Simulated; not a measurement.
Species: Es51+. Configuration: [Kr] 4d10 4f2. All-electron calculation, non-relativistic Kohn-Sham, LB94 model potential, spin-polarised, spherical densities, point nucleus; open shells are filled with parallel spins first (spin-orbit coupling, left out, can overturn this in heavy ions); relativity is left out, which matters for an element this heavy. Program: a radial shooting solver on a logarithmic mesh with Libxc functionals.

Radial electron density D(r) = 4 pi r^2 rho(r):

| r (bohr) | D(r) (e/bohr) | spin D(r) |
|---|---|---|
| 0.0006575 | 3.348 | -0.00000196 |
| 0.0008493 | 5.378 | -0.00000315 |
| 0.001097 | 8.545 | -0.00000499 |
| 0.001417 | 13.38 | -0.00000780 |
| 0.001831 | 20.58 | -0.0000119 |
| 0.002365 | 30.90 | -0.0000178 |
| 0.003055 | 45.00 | -0.0000256 |
| 0.003946 | 63.01 | -0.0000350 |
| 0.005097 | 83.93 | -0.0000446 |
| 0.006584 | 105.0 | -0.0000513 |
| 0.008505 | 121.5 | -0.0000499 |
| 0.01099 | 128.9 | -0.0000347 |
| 0.01419 | 126.2 | -2.51e-07 |
| 0.01833 | 120.6 | 0.0000733 |
| 0.02368 | 126.0 | 0.000356 |
| 0.03059 | 150.2 | 0.00193 |
| 0.03951 | 179.4 | 0.0103 |
| 0.05104 | 185.9 | 0.0491 |
| 0.06593 | 168.1 | 0.203 |
| 0.08517 | 163.1 | 0.710 |
| 0.11 | 175.4 | 2.03 |
| 0.1421 | 149.2 | 4.57 |
| 0.1836 | 95.60 | 7.63 |
| 0.2371 | 89.74 | 8.84 |
| 0.3063 | 90.40 | 6.50 |
| 0.3957 | 45.80 | 2.70 |
| 0.5111 | 9.214 | 0.541 |
| 0.6603 | 0.6091 | 0.0425 |
| 0.8529 | 0.01023 | 0.000989 |

D(r) has 4 maxima, at r = 0.0115, 0.0471, 0.111, 0.274 bohr, and minima at 0.0192, 0.0780, 0.212 bohr, inside which lie 1.89, 11.62, 29.84 electrons.

The run behind this needed 0.22 s of wall time on one thread (processor not recorded).
